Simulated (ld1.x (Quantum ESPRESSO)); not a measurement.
## cerium (Ce): PAW pseudisation with PBE, scalar-relativistic reference atom.

cerium (Ce), PAW, made with ld1.x (Quantum ESPRESSO) 7.5 (PBE, scalar-relativistic). Core [Kr] 4d10 5s2, reference 4f1 5p6 5d1 6s2 6p0. Waves: 6s (bound): rcut 2.95, rcutus 3.70 bohr; 6s channel at 0.4 Ry: rcut 2.95, rcutus 3.70 bohr; 5p (bound): rcut 2.80, rcutus 3.05 bohr; 6p (bound, empty): rcut 2.80, rcutus 3.05 bohr; 5d (bound): rcut 3.40, rcutus 4.25 bohr; 5d channel at 0.55 Ry: rcut 3.40, rcutus 4.25 bohr; 4f (bound): rcut 1.55, rcutus 1.75 bohr; 4f channel at 1.6 Ry: rcut 1.55, rcutus 1.75 bohr. Local part: all-electron potential smoothed inside 1.40 bohr (lloc = -2). Core correction: a·sin(br)/r model core inside 1.85 bohr. Augmentation charge: PSQ, radius 1.20 bohr.

Problem. Does this generation succeed?

Solution. No. ld1.x (Quantum ESPRESSO) 7.5 stopped with "new_paw_hamiltonian: negative rho": the spherical valence density built from the smooth waves and the augmentation charge turned negative at some radius.

Run time: the run behind this lasted 0.23 s of wall time on one thread (processor not recorded).
